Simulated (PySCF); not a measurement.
Frontier orbitals and the lowest excitations

Compound: C₅H₁₃AlO.
Geometry (PBE0-D3(BJ)/def2-SVP, Å), atoms numbered from 1 in this order:
```
atom  x, y, z in Å
C1     1.0718    0.5099   -1.6508
C2     1.5540    0.1273   -0.4565
C3     2.8948    0.6297    0.0067
Al4    0.4734   -1.0816    0.6967
O5    -1.3527   -0.3868    0.2866
C6    -2.3550   -1.1015   -0.4147
C7    -1.6540    0.9759    0.5371
H8     0.1048    0.1592   -2.0360
H9     1.6240    1.1856   -2.3221
H10    2.8103    1.1612    0.9703
H11    3.3695    1.3109   -0.7210
H12    3.5932   -0.2061    0.1869
H13    0.2200   -2.5939    0.2221
H14    0.5632   -0.7757    2.2721
H15   -3.2927   -1.0994    0.1636
H16   -2.5256   -0.6440   -1.4030
H17   -1.9913   -2.1284   -0.5370
H18   -0.8137    1.4008    1.0992
H19   -2.5769    1.0504    1.1338
H20   -1.7663    1.5214   -0.4129
```

Computed with TDDFT PBE0/def2-SVPD, vertical, gas phase, core orbitals frozen in the response in PySCF 2.14.0, density-fitted response routines.

Kohn–Sham orbitals with the atoms that hold most of them (Löwdin shares over 4%, at most four atoms; ? is withheld):

| orbital | ε (eV) | atoms |
| --- | --- | --- |
| LUMO+2 | 0.75 | Al4 25%, C2 11%, C1 9%, C3 7% |
| LUMO+1 | 0.23 | Al4 15%, C6 12%, C7 12%, H20 8% |
| LUMO | 0.03 | ? |
| HOMO | -6.81 | ? |
| HOMO-1 | -6.98 | C2 34%, Al4 21%, H14 11%, C1 10% |
| HOMO-2 | -7.56 | Al4 29%, H13 24%, H14 20%, C2 8% |
| HOMO-3 | -9.37 | O5 44%, C6 8%, C7 8%, Al4 5% |

Task: Which atoms hold the LUMO, and with what shares?

Result: Al4 (bonded to C, O and 2 H) 21%; C2 (bonded to Al and 2 C) 19%; C1 (bonded to C and 2 H) 17%; H13 (bonded to Al) 5%. By element: carbon 36% or more, aluminium 21%, hydrogen 5% or more.

Task: Which atoms hold the HOMO, and with what shares?

Result: C1 (bonded to C and 2 H) 34%; C2 (bonded to Al and 2 C) 29%; Al4 (bonded to C, O and 2 H) 7%; C3 (bonded to C and 3 H) 7%. By element: carbon 70% or more, aluminium 7%.

Task: The HOMO–LUMO gap is 6.83 eV. Where does the response calculation put the lowest singlet, and from which orbitals?

Result: S1 is at 5.53 eV (f = 0.0014), 1.30 eV below the gap, made of HOMO-1→LUMO (89%). Its leading pair isn't HOMO and LUMO; the energies of that pair differ by 7.00 eV. 

Task: Give energy, strength and leading configuration of S1, S2, S3, S4 and S5, and follow the Löwdin shares of the leading atoms from the occupied to the empty orbital.

Result: 
- S1 (5.53 eV, f 0.0014), HOMO-1→LUMO (89%): C2 34% → 19%, Al4 21% → 21%
- S2 (5.91 eV, f 0.037), HOMO→LUMO (83%): C1 34% → 17%, C2 29% → 19%, Al4 7% → 21%
- S3 (6.17 eV, f 0.031), HOMO→LUMO+1 (89%): C1 34% → at most 8%, C2 29% → at most 8%, Al4 7% → 15%, C6 at most 7% → 12%
- S4 (6.27 eV, f 0.030), HOMO-1→LUMO+1 (74%): C2 34% → at most 8%, Al4 21% → 15%, C6 at most 10% → 12%
- S5 (6.45 eV, f 0.016), HOMO-2→LUMO (76%): Al4 29% → 21%, H13 24% → 5%, C2 8% → 19%

One conformer stands for the species.

Timing: the TDDFT PBE0/def2-SVPD run behind this (20 atoms in its input) took 5 min of wall time on one thread of Arm Neoverse V1, with a peak memory of 1.1 GiB. The host was shared with other jobs.
